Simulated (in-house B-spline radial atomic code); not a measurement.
# Np⁵⁺: [Xe] 4f14 5d9 5f2 6s2 6p6 9s1 (an excited or competing configuration)

All numbers are computed (Dirac-Hartree-Fock, average of configuration; Fermi nucleus of rms radius 5.74355 fm) with an all-electron radial atomic-structure program (B-spline basis), not measured.

Effective charges: Z_r = [3n² - l(l+1)]/(2<r>) from the radius, Z_e = n√(-2ε) from the energy, and Slater's rules. Values are occupation-weighted means over j. An effective charge above Z reflects the relativistic contraction of the inner shells.

```json
{"shell": "1s", "electrons": "2", "ε (eV)": "-119620", "<r> (bohr)": "0.01344", "Z_r": "111.61", "Z_e": "93.76", "Slater": "92.70"}
{"shell": "2s", "electrons": "2", "ε (eV)": "-22689", "<r> (bohr)": "0.05559", "Z_r": "107.93", "Z_e": "81.67", "Slater": "88.85"}
{"shell": "2p", "electrons": "6", "ε (eV)": "-19167", "<r> (bohr)": "0.05189", "Z_r": "96.35", "Z_e": "75.07", "Slater": "88.85"}
{"shell": "3s", "electrons": "2", "ε (eV)": "-5893.2", "<r> (bohr)": "0.1447", "Z_r": "93.32", "Z_e": "62.44", "Slater": "81.75"}
{"shell": "3p", "electrons": "6", "ε (eV)": "-4888.9", "<r> (bohr)": "0.1483", "Z_r": "84.30", "Z_e": "56.87", "Slater": "81.75"}
{"shell": "3d", "electrons": "10", "ε (eV)": "-3871.3", "<r> (bohr)": "0.1366", "Z_r": "76.88", "Z_e": "50.60", "Slater": "71.85"}
{"shell": "4s", "electrons": "2", "ε (eV)": "-1616.3", "<r> (bohr)": "0.3142", "Z_r": "76.38", "Z_e": "43.60", "Slater": "65.25"}
{"shell": "4p", "electrons": "6", "ε (eV)": "-1278.4", "<r> (bohr)": "0.3361", "Z_r": "68.44", "Z_e": "38.77", "Slater": "65.25"}
{"shell": "4d", "electrons": "10", "ε (eV)": "-894.24", "<r> (bohr)": "0.3512", "Z_r": "59.80", "Z_e": "32.43", "Slater": "53.85"}
{"shell": "4f", "electrons": "14", "ε (eV)": "-509.54", "<r> (bohr)": "0.3468", "Z_r": "51.90", "Z_e": "24.48", "Slater": "42.45"}
{"shell": "5s", "electrons": "2", "ε (eV)": "-434.27", "<r> (bohr)": "0.654", "Z_r": "57.34", "Z_e": "28.25", "Slater": "35.35"}
{"shell": "5p", "electrons": "6", "ε (eV)": "-323.62", "<r> (bohr)": "0.7272", "Z_r": "50.19", "Z_e": "24.39", "Slater": "35.35"}
{"shell": "5d", "electrons": "9", "ε (eV)": "-192.04", "<r> (bohr)": "0.8479", "Z_r": "40.69", "Z_e": "18.78", "Slater": "22.20"}
{"shell": "6s", "electrons": "2", "ε (eV)": "-125.17", "<r> (bohr)": "1.377", "Z_r": "39.21", "Z_e": "18.20", "Slater": "14.40"}
{"shell": "6p", "electrons": "6", "ε (eV)": "-91.348", "<r> (bohr)": "1.59", "Z_r": "33.34", "Z_e": "15.55", "Slater": "14.40"}
{"shell": "5f", "electrons": "2", "ε (eV)": "-78.348", "<r> (bohr)": "1.15", "Z_r": "27.38", "Z_e": "12.00", "Slater": "15.65"}
{"shell": "9s", "electrons": "1", "ε (eV)": "-17.055", "<r> (bohr)": "7.258", "Z_r": "16.74", "Z_e": "10.08", "Slater": "6.00"}
```

The least bound orbital is 9s1/2 at -17.05 eV, and it is also the most diffuse (<r> = 7.258 bohr). The part-filled 5d shell lies below the filled 6p shell in orbital energy.

Spin-orbit splittings of the orbital energies (j = l + 1/2 above j = l - 1/2 when positive): 2p 4043 eV, 3p 943.8 eV, 3d 188.9 eV, 4p 250.6 eV, 4d 46.27 eV, 4f 12.01 eV, 5p 60.75 eV, 5d 9.407 eV, 6p 13.3 eV, 5f 1.202 eV.

For the 1s electron the small component carries 13.1 % of the norm, the zero-frequency Breit interaction raises the level by 530.8 eV, self-energy by 365.8 eV, and vacuum polarisation lowers it by 92.7 eV.

Time and hardware: the run behind this took 1.3 s of wall time on one thread (processor not recorded).
